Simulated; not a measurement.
Ne2+, configuration 1s1.75 2s2 2p4 3d0.25 (fractional occupations, a model configuration).

Method: non-relativistic Kohn-Sham, LDA (Slater exchange, Perdew-Wang correlation), spin-unpolarised, spherical densities, point nucleus; computed with a radial shooting solver on a logarithmic mesh with Libxc functionals.

Energy parts (eV):
total: -3203.290
kinetic: 3192.330
electron-nucleus: -7429.809
Hartree: 1299.851
exchange-correlation: -265.663

Orbitals (lengths in bohr, moments of r in powers of bohr; <r^-3> diverges for s and p1/2; r(90%) holds 90 % of the orbital's charge):
\begin{tabular}{lrrrrrr}
orbital & occ. & eigenvalue (eV) & <1/r> & r(90%) & <r^4> & <r^-3> \\ \hline
1s & 1.75 & -901.0848 & 9.624 & 0.282 & 0.002901 & - \\
2s & 2 & -83.0596 & 1.792 & 1.29 & 1.170 & - \\
2p & 4 & -60.7647 & 1.700 & 1.31 & 1.307 & 16.05 \\
3d & 0.25 & -9.0518 & 0.3136 & 5.89 & 487.3 & 0.06744 \\
\end{tabular}

The highest occupied level is 3d at -9.052 eV. Virial ratio -V/T = 2.00343. The electron density at the nucleus is 556 e/bohr^3.

Cost: the calculation behind this needed 0.05 s (wall time) on one thread (processor not recorded).
